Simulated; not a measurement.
`N[SiH2]B[CH2][AlH2]` + `O[SiH2][SiH3]` → `N[SiH2][SiH2][SiH3]` + `OB[CH2][AlH2]`  (redistribution)

Program: an electronic-structure code. Geometries: PBE0-D4/def2-TZVP. ΔE: electronic, gas phase. CCSD(T)/CBS adds triple-zeta CCSD(T) − MP2 to the extrapolated MP2 energy (def2 sets, frozen cores). DFT in def2-TZVPP. Each species was taken in one conformer, which may not be the lowest. Close contacts that the SMILES don't draw, and that count in the energies: H···Al 1.86 Å in `N[SiH2]B[CH2][AlH2]`.

```tsv
level	ΔE (kJ/mol)
ωB97X-V	-50.8
HF/def2-QZVPP	-78.6
```

(1) What does CCSD(T)/CBS give? (Estimate.)

Largest T1 diagnostic among the species: 0.013.

Answers

(1) The program gave: -44.1 kJ/mol. The listed levels differ from it by -6.7, -34.5 kJ/mol.

From PBE to PBE0 (25 % exact exchange), in def2-TZVPP and without D4, ΔE moves by −3.2 kJ/mol. In def2-TZVPP, CCSD(T) changes the Hartree–Fock value by +32.5 kJ/mol (the triples alone add +5.5 kJ/mol) and MP2 changes it by +34.8 kJ/mol. The D4 term adds +5.8 kJ/mol with B3LYP and +2.8 kJ/mol with PBE0; it sums over pairs of atoms, weighted by their polarisabilities, and B3LYP, whose exchange is more repulsive, gets the larger term.

B3LYP here is the variant with VWN-RPA as its local correlation; programs differ in this.

CCSD(T)/CBS has its own doubt, a few kJ/mol and more with outer-core shells, so smaller differences from it don't rank the levels.

Wall times of runs on species here (9 to 14 atoms): PBE0-D4/def2-TZVPP single point (4 runs), 2.6 to 4.6 s each on 2 to 4 threads; CCSD(T)/def2-TZVPP single point (4 runs), 2.4 s to 14 min each on 2 to 4 threads, plus one NVIDIA H100 GPU for one of the runs. They ran on various AMD EPYC and Arm Neoverse processors. The hosts and some GPUs were shared, and the program was a development build.
